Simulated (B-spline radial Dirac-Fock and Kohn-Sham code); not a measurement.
# Magnetic form factor of the 4d shell of Np⁵¹⁺

System: Np⁵¹⁺, configuration [Kr] 4d6.

The run's input, task.json:

```json
{"items": [{
  "Z": 93,
  "q": 51,
  "cfg": [[1, 0, 2], [2, 0, 2], [2, 1, 6], [3, 0, 2], [3, 1, 6], [3, 2, 10], [4, 0, 2], [4, 1, 6], [4, 2, 6]],
  "A": 237,
  "rrms": 5.7436,
  "do": ["scatter"],
  "s": [0.0, 0.05, 0.1, 0.15, 0.2, 0.25, 0.3, 0.35, 0.4, 0.45, 0.5, 0.6, 0.7, 0.8, 0.9, 1.0, 1.1, 1.2, 1.4, 1.6, 1.8, 2.0, 2.5, 3.0, 3.5, 4.0, 5.0, 6.0],
  "pz": [0, 0.1, 0.14, 0.21, 0.29, 0.42, 0.61, 0.87, 1.2, 1.8, 2.6, 3.7, 5.2, 7.5, 11.0, 15.0, 22.0, 32.0, 46.0, 65.0, 94.0],
  "hv_scatter": [1000, 5000, 8047.8, 17479.3, 20000, 100000, 200000, 1000000]
}]}
```

Run with: `python xray_run.py task.json out`

Model: relativistic Hartree-Fock (Dirac-Fock) wave functions, averaged over the configuration. Program: a radial atomic solver. ⟨j_K⟩ is the integral of the 4d radial density with the spherical Bessel function j_K(4πsr), s = sin θ/λ.

| s (Å⁻¹) | ⟨j0⟩ | ⟨j2⟩ | ⟨j4⟩ |
| --- | --- | --- | --- |
| 0 | 1.0000 | 0.0000 | 0.0000 |
| 0.05 | 0.9980 | 0.0008 | 0.0000 |
| 0.1 | 0.9921 | 0.0032 | 0.0000 |
| 0.15 | 0.9823 | 0.0071 | 0.0000 |
| 0.2 | 0.9687 | 0.0125 | 0.0001 |
| 0.25 | 0.9514 | 0.0192 | 0.0001 |
| 0.3 | 0.9307 | 0.0273 | 0.0003 |
| 0.35 | 0.9068 | 0.0366 | 0.0005 |
| 0.4 | 0.8798 | 0.0469 | 0.0008 |
| 0.45 | 0.8501 | 0.0582 | 0.0013 |
| 0.5 | 0.8179 | 0.0701 | 0.0020 |
| 0.6 | 0.7473 | 0.0956 | 0.0039 |
| 0.7 | 0.6708 | 0.1220 | 0.0069 |
| 0.8 | 0.5908 | 0.1480 | 0.0110 |
| 0.9 | 0.5100 | 0.1722 | 0.0165 |
| 1 | 0.4308 | 0.1936 | 0.0233 |
| 1.1 | 0.3553 | 0.2111 | 0.0314 |
| 1.2 | 0.2853 | 0.2243 | 0.0406 |
| 1.4 | 0.1664 | 0.2360 | 0.0613 |
| 1.6 | 0.0799 | 0.2288 | 0.0830 |

Radial moments of the shell: ⟨r²⟩ = 0.1077, ⟨r⁴⟩ = 0.01694, ⟨r⁶⟩ = 0.003492 in powers of bohr.

Values without a named source are computed, but for edge energies of neutral atoms, which are taken from tables.
